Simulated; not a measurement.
```yaml
crystal:
  periodic: [false, false, false]
  atoms:
    - {symbol: C, position_ang: [-0.573404, -2.446602, -0.098621]}
    - {symbol: S, position_ang: [-0.121384, -0.931259, -1.027081]}
    - {symbol: C, position_ang: [-1.374341, 0.217161, -0.838892]}
    - {symbol: C, position_ang: [-2.023754, 0.465996, 0.426343]}
    - {symbol: C, position_ang: [-3.006340, 1.442250, 0.510561]}
    - {symbol: C, position_ang: [-3.398380, 2.202960, -0.609476]}
    - {symbol: C, position_ang: [-2.755653, 1.955826, -1.858538]}
    - {symbol: C, position_ang: [-1.769853, 0.997694, -1.976224]}
    - {symbol: C, position_ang: [1.313851, -0.425418, 0.069502]}
    - {symbol: C, position_ang: [1.381315, 0.912958, 0.462368]}
    - {symbol: C, position_ang: [2.506296, 1.356073, 1.164675]}
    - {symbol: C, position_ang: [3.557431, 0.469901, 1.433255]}
    - {symbol: C, position_ang: [3.475358, -0.859372, 1.005401]}
    - {symbol: C, position_ang: [2.348886, -1.331159, 0.318727]}
    - {symbol: H, position_ang: [-0.695421, -2.206445, 0.966646]}
    - {symbol: H, position_ang: [0.242963, -3.204019, -0.264788]}
    - {symbol: H, position_ang: [-1.520339, -2.785265, -0.542267]}
    - {symbol: H, position_ang: [-1.730775, -0.104299, 1.312160]}
    - {symbol: H, position_ang: [-3.489392, 1.620154, 1.479053]}
    - {symbol: H, position_ang: [-4.178007, 2.964452, -0.523380]}
    - {symbol: H, position_ang: [-3.045320, 2.532915, -2.743794]}
    - {symbol: H, position_ang: [-1.280815, 0.817544, -2.939703]}
    - {symbol: H, position_ang: [0.556927, 1.593039, 0.220543]}
    - {symbol: H, position_ang: [2.561639, 2.396656, 1.501638]}
    - {symbol: H, position_ang: [4.442718, 0.820666, 1.974460]}
    - {symbol: H, position_ang: [4.296125, -1.556452, 1.205947]}
    - {symbol: H, position_ang: [2.299152, -2.395511, -0.012434]}
    - {symbol: Cl, position_ang: [1.980513, -4.520435, -0.616071]}
basis:
  gaussian: {orbitals: def2-TZVP, initial_orbitals: start.molden}
total_charge: -1
magnetization: {spin_polarized: true, initial_magnetization: 1}
hamiltonian: {xc: pbe0, dispersion: d4}
scf: {omitted_lower_state_checks: [starts]}
output: {orbitals: {seedname: orbitals}}
```

The file start.molden holds the orbitals of an earlier run on this structure, at another level or in another basis.

```sh
$ dft run in.yaml --threads 4 --pin off --events-out ev --progress --plain --max-ram 6963MiB
```

Question: Does this run fit into the memory that it is given?

Answer: No. It has 555 basis functions, and the program plans for 10 GiB where 7 GiB are given.

Run time: the PBE0-D4/def2-TZVP single point behind this (28 atoms in its input) lasted 15 s of wall time on 4 threads of Arm Neoverse V2. The host was shared, and the program was a development build.
